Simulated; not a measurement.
SiH2Me(NEt2) (C₅H₁₅NSi), relaxed as a singlet with RKS PBE-D4/def2-SVP, starting from the GFN2-xTB geometry. Force threshold 0.02 eV/Å.

Another isomer (singlet) lies 1.19 eV lower at PBE0-D4/def2-TZVP; other spin states weren't run for this one.

Start:

Cartesian coordinates in Å:
```
C -0.775 -1.207 -2.398
C 1.068 -0.455 1.025
C 2.295 -0.423 0.112
C -0.388 1.366 0.307
C -1.094 1.866 1.568
N -0.144 -0.058 0.350
Si -1.133 -1.159 -0.525
H -0.885 -2.478 0.063
H -2.529 -0.743 -0.334
H -1.494 -1.835 -2.917
H 0.215 -1.601 -2.612
H -0.831 -0.215 -2.839
H 0.935 -1.470 1.406
H 1.236 0.206 1.883
H 2.157 -1.116 -0.714
H 2.444 0.574 -0.296
H 3.186 -0.707 0.667
H 0.558 1.904 0.180
H -1.014 1.591 -0.560
H -2.049 1.360 1.678
H -0.494 1.661 2.451
H -1.265 2.938 1.506
```

| step | energy (eV) | largest force component (eV/Å) | SCF passes |
| --- | --- | --- | --- |
| 1 | -14777.0649 | 0.761 | 19 |
| 2 | -14777.2332 | 0.464 | 19 |
| 3 | -14777.2513 | 0.118 | 20 |
| 4 | -14777.2526 | 0.024 | 20 |
| 5 | -14777.2535 | 0.031 | 19 |
| 6 | -14777.2547 | 0.054 | 19 |
| 7 | -14777.2552 | 0.025 | 19 |
| 8 | -14777.2554 | 0.019 | 20 |
| 9 | -14777.2556 | 0.021 | 19 |
| 10 | -14777.2557 | 0.009 | 20 |
| 11 | -14777.2557 | 0.004 | 20 |

Force components are those of the run's own axes.

End:

```xyz
22

C    -0.729   -1.326   -2.429
C     1.025   -0.506    0.984
C     2.297   -0.324    0.143
C    -0.457    1.373    0.319
C    -0.981    1.922    1.651
N    -0.205   -0.066    0.335
Si   -1.200   -1.160   -0.602
H    -1.093   -2.515    0.052
H    -2.622   -0.659   -0.530
H    -1.428   -2.011   -2.954
H     0.298   -1.729   -2.543
H    -0.769   -0.341   -2.940
H     0.916   -1.579    1.255
H     1.146    0.031    1.954
H     2.246   -0.921   -0.790
H     2.446    0.737   -0.146
H     3.197   -0.645    0.707
H     0.464    1.929    0.022
H    -1.197    1.597   -0.480
H    -1.942    1.439    1.920
H    -0.267    1.735    2.478
H    -1.144    3.018    1.594
```

By distances, no bond broke or formed. The bond that changes most is Si7–H8, from 1.47 to 1.51 Å (atoms count from 1).

The force fell under the threshold at step 8, but the optimiser went on. No frequencies were taken in this run, so the end may be a saddle point.

Hardware: 4 threads of Intel Xeon 6975P-C on a shared host. Wall time 12 s.
